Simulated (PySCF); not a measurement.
Geometries of 2 isomers of C7H6S, from PySCF, PBE0-D3(BJ)/def2-SVP geometry optimisation, gas phase. One conformer each, no zero-point energy, no frequencies.

Problem. Which isomer lies lower at this level?
A.
```xyz
14
angstrom
C     -3.484   -0.103    0.099
C     -2.034   -0.044    0.079
C     -0.819    0.003    0.061
C      0.593    0.065    0.049
C      1.478   -0.508   -0.845
C      2.834   -0.229   -0.537
C      2.969    0.550    0.584
S      1.452    0.950    1.273
H     -3.841   -1.143    0.158
H     -3.915    0.350   -0.808
H     -3.886    0.440    0.969
H      1.143   -1.107   -1.691
H      3.680   -0.590   -1.122
H      3.889    0.911    1.042
```
B.
```xyz
14
angstrom
S      3.441   -0.965    0.060
C      2.319    0.041   -0.548
C      0.893    0.071   -0.238
C      0.075    1.018   -0.877
C     -1.288    1.074   -0.606
C     -1.850    0.184    0.309
C     -1.047   -0.763    0.952
C      0.313   -0.820    0.682
H      2.626    0.803   -1.284
H      0.522    1.713   -1.594
H     -1.916    1.813   -1.109
H     -2.921    0.226    0.523
H     -1.490   -1.458    1.669
H      0.963   -1.550    1.171
```

Solution. B. That is `C(c1ccccc1)=S`, 34.9 kcal/mol below the other.

| SMILES | atoms numbered as above | E (Eh) | relative (kcal/mol) | relative (kJ/mol) | dipole (D) |
| --- | --- | --- | --- | --- | --- |
| S=Cc1ccccc1 | [S:1]=[CH:2][c:3]1[cH:4][cH:5][cH:6][cH:7][cH:8]1 | -667.76545 | 0.0 | 0.0 | 3.10 |
| CC#Cc1cccs1 | [CH3:1][C:2]#[C:3][c:4]1[cH:5][cH:6][cH:7][s:8]1 | -667.70983 | 34.9 | 146.0 | 0.63 |

As drawn, the lower has a C=S bond, which the higher lacks; the higher has a C≡C bond, which the lower lacks.

Of two timed runs behind this (PBE0-D3(BJ)/def2-SVP geometry optimisation; inputs of 14 atoms), the shorter took 42 s of wall time and the longer 54 s, on one thread of Intel Xeon Platinum 8488C (where recorded). Some hosts were shared, so the times are rough.
